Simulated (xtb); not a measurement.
The aim was a calculation of F$_{3}$Ga, triplet, at a GFN2-xTB geometry (such geometries of metal compounds can be far from the true shape) (a higher spin typed on purpose: for a closed-shell molecule this is an excited state) with GFN2-xTB (xtb 6.7.1).

Input for xtb:
```
$ xtb mol.xyz --gfn 2 --chrg 0 --uhf 2 --json

# file mol.xyz
5

Ga   -0.22935533   -0.05016553    0.16489429
F    -1.72400498   -1.24032791   -0.08600818
F     0.69331432    1.52712243   -0.77539039
F     1.82069235   -0.11400212    0.29342934
```

Output, abridged:

```
########################################################################
[ERROR] Program stopped due to fatal error
-2- reading geometry input 'mol.xyz' failed
-1- Error: Atom number missmatch in xyz file
 --> mol.xyz:1:1
  |
1 | 5
  | ^ found 4 atoms in input
  |
########################################################################
```

Find the mistake and give the fix.

The first line of the XYZ file counts one atom too many. The program stops before any SCF cycle: `-1- Error: Atom number missmatch in xyz file`. Mend: give the true count.
```diff
 # file mol.xyz
-5
+4
```
The mended run converges to -15.42769 Eh.
